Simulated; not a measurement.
# Reading a saddle point

A first-order saddle point of CH11NOSi, closed shell, PBE0-D4/def2-TZVP, with one imaginary mode of 1242i cm⁻¹:

```tsv
atom	x (Å)	y (Å)	z (Å)
Si1	-0.4171	-0.9791	-0.3577
H2	0.2481	-0.4046	1.3582
H3	-0.7351	-1.4239	-1.7756
H4	-0.2357	-2.2946	0.3067
C5	-1.8440	0.1557	0.0469
H6	1.3401	0.7632	-0.1617
N7	1.1769	-0.1499	-0.8745
H8	0.6308	0.5139	1.3054
O9	1.1629	1.5690	0.8944
H10	-2.6585	0.0463	-0.6719
H11	-2.2099	-0.0437	1.0556
H12	-1.4965	1.1925	0.0344
H13	1.9559	-0.7891	-0.7442
H14	1.1507	0.0991	-1.8582
H15	1.9314	1.7455	1.4422
```

Basis: def2-TZVPP and def2-QZVPP; cores frozen in the correlated methods. Extrapolation: Hartree–Fock as exp(−7.88 √X), correlation as X^−2.97.

(1) Which contacts change along the imaginary mode, and what lies on either side? (A judgement: the text doesn't fix the answer.)

(2) Which side is lower, and how far does the saddle lie above each? (To be estimated.)

No T1 diagnostic of these runs exceeds 0.012.

Answers

(1) The calculation gives: The step is CH₆Si ([CH3][SiH3]) + H₂O + NH₃ → CH₇NSi ([CH3][SiH2][NH2]) + H₂O + H₂, with the molecules in contact on both sides. Shortening one way: Si1–N7, H2–H8, H6–O9; lengthening the same way: Si1–H2, H6–N7, H8–O9.
| pair | one side (Å) | saddle (Å) | other side (Å) |
| --- | --- | --- | --- |
| Si1–N7 | 4.24 | 1.87 | 1.75 |
| H2–H8 | 3.34 | 1.00 | 0.75 |
| H6–O9 | 3.52 | 1.34 | 0.98 |
| Si1–H2 | 1.49 | 1.93 | 4.16 |
| H6–N7 | 1.01 | 1.17 | 1.96 |
| H8–O9 | 0.98 | 1.25 | 2.54 |

(2) The calculation gives: The side with Si1–N7, H2–H8, H6–O9 short is lower by 3.76 kcal/mol; the saddle lies 47.12 kcal/mol above it and 43.36 kcal/mol above the other (CCSD(T) at an estimated basis limit (MP2 extrapolated from triple and quadruple zeta, plus CCSD(T) − MP2 in triple zeta); electronic energies).

Labels in which every atom is bracketed show which atoms are joined, not bond orders.

For scale, one of the runs: CCSD(T)/def2-TZVPP, 289 basis functions, launched by `dft run in.yaml --threads 8 --pin off --events-out ev --progress --plain --max-ram 19148MiB`. The run took 2.4 min on 8 CPU threads of an Arm Neoverse V1 (shared host), with 9.1 GiB of host memory at its peak.
